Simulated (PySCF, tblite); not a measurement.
Isomers of C3H10N2Si3, one GFN2-xTB conformer each. Single-point energies are computed at PBE0/pcSseg-1 (PySCF, gas phase, no added dispersion term), electronic only.

```tsv
SMILES	GFN2-xTB relative energy (kcal/mol)
C#C[SiH2]N([SiH3])[SiH2]N=C	0.7
CN[Si]1(C#N)[SiH2]C[SiH2]1	43.5
C=C[SiH2]N([SiH3])[SiH2]C#N	0.0
```

Conformers: `[CH:1]#[C:2][SiH2:3][N:4]([SiH3:5])[SiH2:6][N:7]=[CH2:8]` with C2–Si3–N4–Si5 133°, Si3–N4–Si6–N7 -8°, N4–Si6–N7–C8 124°; `[CH3:1][NH:2][Si:3]1([C:4]#[N:5])[SiH2:6][CH2:7][SiH2:8]1` with C1–N2–Si3–C4 -178°; `[CH2:1]=[CH:2][SiH2:3][N:4]([SiH3:5])[SiH2:6][C:7]#[N:8]` with C1–C2–Si3–N4 -1°, C2–Si3–N4–Si5 100°, Si3–N4–Si6–C7 13°.

**Question.** What does PBE0/pcSseg-1 give for the same structures?

**Answer.** 
| SMILES | PBE0/pcSseg-1 E (Eh) | PBE0/pcSseg-1 (kcal/mol) | GFN2-xTB (kcal/mol) | point group |
| --- | --- | --- | --- | --- |
| C=C[SiH2]N([SiH3])[SiH2]C#N | -1097.63839 | 0.0 | 0.0 | C1 |
| CN[Si]1(C#N)[SiH2]C[SiH2]1 | -1097.62562 | 8.0 | 43.5 | C1 |
| C#C[SiH2]N([SiH3])[SiH2]N=C | -1097.59652 | 26.3 | 0.7 | C1 |

Both levels put the same isomer lowest; measured from each level's own lowest isomer, the values differ by up to 35.5 kcal/mol (CN[Si]1(C#N)[SiH2]C[SiH2]1: 43.5 against 8.0). As drawn, the lowest has a C≡N group and a C=C bond outside aromatic rings, which the highest lacks; the highest has a C≡C bond and a C=N bond, which the lowest lacks.

**Question.** Which frontier levels, dipoles and rotational constants go with these structures?

**Answer.** 
| SMILES | HOMO (eV, PBE0/pcSseg-1) | LUMO (eV) | dipole (D) | A, B, C (MHz) |
| --- | --- | --- | --- | --- |
| C=C[SiH2]N([SiH3])[SiH2]C#N | -7.89 | -0.96 | 3.19 | 1430, 1016, 737.5 |
| CN[Si]1(C#N)[SiH2]C[SiH2]1 | -6.79 | -1.64 | 4.14 | 1232, 945.6, 798.1 |
| C#C[SiH2]N([SiH3])[SiH2]N=C | -7.12 | -1.19 | 1.89 | 1558, 966.8, 674.0 |

**Question.** What happens when harmonic zero-point energies from GFN2-xTB frequencies are added?

**Answer.** 
| SMILES | ZPE (kcal/mol) | electronic (kcal/mol) | with ZPE (kcal/mol) |
| --- | --- | --- | --- |
| C=C[SiH2]N([SiH3])[SiH2]C#N | 70.6 | 0.0 | 0.0 |
| CN[Si]1(C#N)[SiH2]C[SiH2]1 | 75.9 | 8.0 | 13.3 |
| C#C[SiH2]N([SiH3])[SiH2]N=C | 69.5 | 26.3 | 25.2 |

The zero-point energies span 6.4 kcal/mol. The order is unchanged.

Wall times with 18 atoms in the input: PBE0/pcSseg-1 NMR shielding in PySCF (3 runs), 49 to 88 s each. They ran on one thread of Arm Neoverse N1 or Arm Neoverse V2. The times give a sense of scale. The hosts were shared with other jobs, which can slow a run.
